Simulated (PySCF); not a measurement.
## Assigning NMR signals

Structure with atom numbers: `[F:1][C:2]([F:3])([F:4])[CH:5]1[CH:6]=[CH:7][PH:8][CH:9]=[CH:10]1`. Hydrogens are named by the atom that carries them.

PySCF 2.14 calculation with NMR shieldings at PBE0/pcSseg-1/GIAO and PBE0-D3(BJ)/def2-SVP geometry; non-relativistic, in vacuum, rapidly exchanging positions averaged, single conformer.

Shifts are taken against calculated references (same method and geometry level): ¹³C (184.41 ppm) and ¹H (31.27 ppm) vs TMS.

Task: Assign these signals to the numbered atoms. ¹³C{¹H} NMR (computed): δ 132.5 (CH), 132.2 (CH), 131.0 (C), 45.3 (CH).

Result: 
| δ (ppm) | atoms | environment | reason |
| --- | --- | --- | --- |
| 132.5 | C7/C9 | alkene CH | an sp2 carbon of a C=C bond |
| 132.2 | C6/C10 | alkene CH | – |
| 131.0 | C2 | CF3 carbon | 3 electronegative neighbours deshield it |
| 45.3 | C5 | allylic sp3 CH | a saturated carbon with 3 carbon neighbours and no heteroatom attached |

C7/C9 and C6/C10; C6/C10 and C2 lie closer than the usual error of such a calculation, so a measured spectrum could show them in the other order.

Task: Assign these signals to the numbered atoms. ¹H NMR (500 MHz, computed): δ 6.37 (m, 2H), 6.34 (m, 2H), 4.80 (m, 1H), 3.31 (m, 1H).

Result: 
```tsv
δ (ppm)	atoms	environment	reason
6.37	H(C7)/H(C9)	hydrogen on an alkene CH	a vinylic proton, deshielded by the sp2 carbon and the C=C anisotropy
6.34	H(C6)/H(C10)	hydrogen on an alkene CH	–
4.80	H(P8)	hydrogen on a phosphorus bonded to 2 C, in a 6-membered ring	–
3.31	H(C5)	hydrogen on an allylic sp3 CH	–
```

H(C7)/H(C9) and H(C6)/H(C10) lie closer than the usual error of such a calculation, so a measured spectrum could show them in the other order.

Splittings by ¹⁹F and ³¹P in the carbon and heteronuclear signals aren't shown, as no couplings were computed. Shifts are as computed. Against solution values, carbons near 30 ppm lie about +2 ppm off and those near 130 ppm about +5 ppm. Of 1309 compounds with measured shifts, 239 miss one by over three times the rms of a fit or turn the order of signals round; such compounds aren't used in these exercises. Multiplicities follow the n + 1 count of equivalent neighbours, as no J values were calculated; m marks all less simple cases, F and P coupling included.

Timing: the PBE0/pcSseg-1 NMR shielding run behind this (16 atoms in its input) took 41 s on one thread of Arm Neoverse V2, with a peak memory of 0.96 GiB. The host was shared with other jobs, which can slow a run.
